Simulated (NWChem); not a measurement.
Species: AlH5SO; SMILES of its parts S.[OH][AlH2]

```xyz
8

Al     0.6822    -0.9444    -0.0096
H      1.4593    -1.0821    -1.3962
H      1.4341    -0.8770     1.3917
O     -0.9768    -1.4564     0.0501
H     -1.3720    -2.0004    -0.6333
S     -0.0783     1.5726    -0.0574
H     -1.3029     0.9946    -0.0034
H     -0.0194     1.7308     1.2835
```
Atoms are numbered in this order, from 1.

Computed with NWChem. Pople sets run with spherical d functions. Coordinates come from a PBE0/def2-SVP optimisation. Vertical excitations in the gas phase; the lowest state need not have the same character in each row.

```json
[
 {"level": "PBE/6-31+G*, TDA", "lowest excitation, singlet (eV)": "4.97", "oscillator strength of that lowest state": "0.002", "lowest triplet (eV)": "4.88", "orbital gap (eV)": "[?]"},
 {"level": "B3LYP/6-31+G*, TDA", "lowest excitation, singlet (eV)": "5.83", "oscillator strength of that lowest state": "0.007", "lowest triplet (eV)": "5.66", "orbital gap (eV)": "6.68"},
 {"level": "LDA (Slater exchange, VWN5)/6-31+G*, TDA", "lowest excitation, singlet (eV)": "4.93", "oscillator strength of that lowest state": "0.003", "lowest triplet (eV)": "4.86", "orbital gap (eV)": "4.89"},
 {"level": "BHandHLYP/6-31+G*, TDA", "lowest excitation, singlet (eV)": "6.71", "oscillator strength of that lowest state": "0.015", "lowest triplet (eV)": "6.22", "orbital gap (eV)": "9.01"}
]
```

What belongs in the gaps?


- PBE/6-31+G*, TDA, orbital gap (eV): 4.94
